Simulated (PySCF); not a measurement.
F4MoO, charge -1, doublet, at a GFN2-xTB geometry (such geometries of metal compounds can be far from the true shape) (the multiplicity is a formal guess) (all electrons, no relativity); PySCF with PBE0/3-21G.

This input is right and runs as meant.

The PySCF input:
```python
from pyscf import gto, scf, dft

mol = gto.Mole()
mol.atom = '''
    Mo    0.00171657   -0.11887051    0.10250611
    O     1.05277088   -0.77685335    1.15613724
    F    -1.29992381    0.47094715   -1.00978493
    F     0.44951875    1.77144445    0.36225222
    F     1.24819029    0.30766764   -1.34858105
    F    -1.34159221   -1.30479386    0.49007434
'''
mol.basis = '3-21g'
mol.charge = -1
mol.spin = 1
mol.verbose = 5
mol.build()

mf = dft.UKS(mol)
mf.xc = 'pbe0'
mf.kernel()
```

It converges to -4430.25096 Eh.

Edit:
```diff
-    F    -1.29992381    0.47094715   -1.00978493
+Ff    -1.29992381    0.47094715   -1.00978493
```

Q: Predict the outcome of the edited job.

A: The element symbol of atom 3 was typed as Ff. The program stops before any SCF cycle: `RuntimeError: Unsupported atom symbol FF`.

Edit:
```diff
 mol.basis = '3-21g'
-mol.charge = -1
 mol.spin = 1
```

Q: What happens when this is run?

A: The charge was left out. The program stops before any SCF cycle: `RuntimeError: Electron number 86 and spin 1 are not consistent`.

Edit:
```diff
 mf.xc = 'pbe0'
+mf.disp = 'd3-bj'
 mf.kernel()
```

Q: What does the program do after this edit?

A: The dispersion key is misspelt. The program stops before any SCF cycle: `ValueError: Unknown dispersion version d3-bj.`.
